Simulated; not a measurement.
Someone proposes this structure and relaxes it. Ga(Me)(NH2), multiplicity 2.

```xyz
8

Ga     0.4886     0.3279     1.0380
C     -0.2967     1.2515    -0.7697
H     -1.1944     1.7155    -0.5674
H     -0.3422     0.4807    -1.5308
H      0.4758     2.0288    -1.1255
N      0.4394    -1.5754     0.9276
H     -0.3124    -2.0210     0.4375
H      0.7417    -2.2080     1.5902
```
Charge 0, spin multiplicity 2.

### Question
Where does a relaxation with PBE0/def2-TZVP, unrestricted as run take it?

### Answer
After 9 energy evaluations the energy has fallen by 39.91 kJ/mol and the intended bonds are there, in a shape that is bent, 118°. The end point (C1): minimum.

Final geometry:
```xyz
8

Ga     0.4943     0.2975     0.8816
C     -0.2378     1.2228    -0.7294
H     -1.1571     1.7465    -0.4596
H     -0.4567     0.4838    -1.5040
H      0.4759     1.9530    -1.1116
N      0.3304    -1.5264     0.9583
H     -0.1020    -2.0859     0.2392
H      0.6529    -2.0915     1.7253
```

No other multiplicity that converged ends lower. At the end point <S²> = 0.75. Bonds are judged by distance (1.2 times the sum of covalent radii, 1.32 for bridging hydrogen, 1.5 where pieces are held stiffly; atoms across a flat four-ring of two O, N, S or halogen bridges, and doubly bridged s-block atoms, are not joined).
